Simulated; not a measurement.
The numbers below are computed, except where a source is named.
He+, configuration 1s1.

Code: a radial shooting solver on a logarithmic mesh with Libxc functionals. Model: scalar-relativistic Kohn-Sham, PBEsol, spin-polarised, spherical densities, finite nucleus; open shells are filled with parallel spins first; Gaussian nuclear charge, rms radius 1.6755 fm.

Energy parts (hartree):
total: -1.96968
kinetic: 1.96204
electron-nucleus: -3.96146
Hartree: 0.61550
exchange-correlation: -0.58576

Orbitals (lengths in bohr, moments of r in powers of bohr; r(max) is where P^2 peaks):
[
 {"orbital": "1s up", "occ.": "1", "eigenvalue (hartree)": "-1.52569", "<1/r>": "1.981", "r(max)": "0.5001"}
]

The highest occupied level is 1s up at -41.516 eV. For comparison, the ionisation energy in NIST's Atomic Spectra Database is 54.418 eV (theoretical). In exact Kohn-Sham theory the highest level is minus the ionisation energy, but local and semilocal functionals leave it too shallow, through self-interaction and a potential that decays too fast; potentials with the right tail come closer. Summed over all electrons, <r^2> = 0.7864 bohr^2, which gives a Langevin (diamagnetic) susceptibility term of -0.623 x 10^-6 cm^3/mol. The electron density at the nucleus is 2.541 e/bohr^3 (large components only). The density falls to 0.001 e/bohr^3 at r = 2.00 bohr. Spin moment in Bohr magnetons: 1. The spin density at the nucleus is 2.541 e/bohr^3 (1s 2.541).

The run behind this took 0.05 s of wall time on one thread (processor not recorded).
